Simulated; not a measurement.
Results at the PBE0-D4/def2-TZVP geometry: size of the dipole moment (ωB97M-V/def2-TZVPP) 0.68 D; HOMO energy (PBE0/def2-TZVPP) -8.22 eV; HOMO–LUMO gap (PBE0/def2-TZVPP) 6.89 eV.

Each molecule was computed in one conformer, which needn't be the lowest.

Problem. Which molecule gave them?
A. `[OH][Al]([SiH3])[Cl]`
B. `N=C(Cl)C=S`
C. `CC(Cl)C=N`
D. `O[SiH2][AlH][Cl]`

Solution. A. The others give `N=C(Cl)C=S`: 1.71, -7.58, 3.83; `O[SiH2][AlH][Cl]`: 1.20, -7.61, 5.54; `CC(Cl)C=N`: 1.66, -7.98, 7.27.

Wall times of runs on species here: PBE0-D4/def2-TZVP vibrational analysis (3 runs), 1.8 to 2.5 min each. They ran on 2 threads of Arm Neoverse V1 or Arm Neoverse V2. Shared hosts; development build.
